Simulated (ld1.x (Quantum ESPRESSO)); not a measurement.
# LDA (PZ) ultrasoft dataset for zirconium, scalar-relativistic all-electron reference.

- Element: Zr
- Generator: ld1.x (Quantum ESPRESSO) 7.5
- Type: ultrasoft
- Functional: LDA (PZ)
- Relativity: scalar-relativistic
- Frozen core: [Ar] 3d10
- Valence charge: 12
- Reference configuration: 4s2 4p6 4d2 5s0 5p0 (charge +2)
- Partial waves: 4s (bound): rcut 1.75, rcutus 2.25 bohr; 5s (bound, empty): rcut 1.75, rcutus 2.25 bohr; 4p (bound): rcut 1.75, rcutus 1.85 bohr; 5p (bound, empty): rcut 1.75, rcutus 1.85 bohr; 4d (bound): rcut 2.35, rcutus 2.70 bohr; 4d channel at 0.95 Ry: rcut 2.35, rcutus 2.70 bohr
- Local potential: all-electron potential smoothed inside 1.70 bohr (lloc = -1)
- Core correction: Bessel-smoothed model core, default radius (core density twice the valence density)
- Augmentation charge: PSQ, inside the norm-conserving radii

All-electron outer shells of the reference configuration (LDA (PZ), scalar-relativistic, ld1.x):

```csv
shell,level (eV),outermost node (bohr),outermost maximum (bohr)
3d,-189.62,–,0.35
4s,-69.10,0.55,1.08
4p,-47.05,0.56,1.17
4d,-17.51,0.58,1.57
5s,-16.27,1.45,2.82
5p,-11.75,1.65,3.36
```

Results:

```
Cutoffs needed                            : 25 Ry and 40 Ry (the cutoffs (Ry, on a coarse ladder) from which the occupation-weighted sum of valence levels, in a spherical-Bessel basis at the reference potential, stays within 10 and 1 mRy of its value at 400 Ry)
Ghost test                                : no extra level below or beside the all-electron valence levels (s, p, d, f tested) (spherical-Bessel basis up to 400 Ry, 20 bohr box)
Configuration tests                       : test run stopped at test 4 of 9 (negative rho)
Lowest eigenvalue of the overlap operator : 0.04 (p channel)
Density cutoff estimated by the generator : 141 Ry
```

Generation and tests took about 4.2 s on one core of a shared server CPU.
